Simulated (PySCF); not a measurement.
**Heavy-atom effects in SMILES N#[N]->[W](<-[C-]#[O+])(<-[C-]#[O+])(<-[C-]#[O+])(<-[C-]#[O+])<-[N]#N, C$_{4}$N$_{4}$O$_{4}$W**

Geometry (Å), atoms numbered from 1 in this order:
```xyz
13

W    -0.0015   -0.0046   -0.0037
N     0.0216   -0.0167    2.1383
N     0.0267   -0.0220    3.2465
C     0.0039    0.0086   -2.0194
O    -0.0023    0.0165   -3.1668
N     2.1403   -0.0013    0.0559
N     3.2481    0.0010    0.0835
C    -2.0168   -0.0073   -0.0326
O    -3.1640   -0.0092   -0.0584
C    -0.0359    2.0629   -0.0212
O    -0.0855    3.2046   -0.0602
C    -0.0291   -2.0716   -0.0442
O    -0.0748   -3.2130   -0.0955
```

Calculated values (PySCF integrals, density fitting): GIAO shieldings, PBE0/pcSseg-1 (x2c-TZVPall-2c with s functions decontracted on W), gas phase, finite nuclei, structure from PBE0-D3(BJ)/def2-SVP.

Equivalent atoms are averaged.

Isotropic shieldings, spin-free X2C:
```csv
atoms,σ (ppm)
W1,3976
O5/O9,-78.8
O11/O13,-77.7
N2/N6,-75.5
N3/N7,-122.4
C4/C8,-31.1
C10/C12,-25.2
```

Task: What does spin–orbit coupling add to each value?

Result: 
```tsv
atoms	place against the nearest atom past Zn	spin change	σ, full (ppm)
W1	itself	+3505	7480
O5/O9	2 bonds away	-0.5	-79.3
O11/O13	2 bonds away	-1.2	-79.0
N2/N6	bonded	+17.0	-58.5
N3/N7	2 bonds away	-0.4	-122.8
C4/C8	bonded	+8.7	-22.5
C10/C12	bonded	+4.1	-21.1
```

Spin change: spin–orbit X2C less spin-free X2C; at a heavy nucleus it also holds the spin-dependent field terms, which shield all compounds of the element alike (a few ppm at F already). Among H and C the largest spin change is at C4/C8 (bonded): shielded by 8.7 ppm, so its chemical shift falls against a spin-free estimate.

Task: How much does spin–orbit coupling lower the total energy, and what happens to the HOMO–LUMO gap?

Result: With screened-nuclear spin–orbit coupling the energy falls by 323.3 eV, nearly all of it in the cores of the heavy atoms; the gap goes from 4.66 to 4.56 eV.

Of two timed runs behind this (inputs of 13 atoms), the shorter needed 4.5 min of wall time and the longer 18 min, on one thread of Arm Neoverse V1. The hosts were shared, so the times are rough.
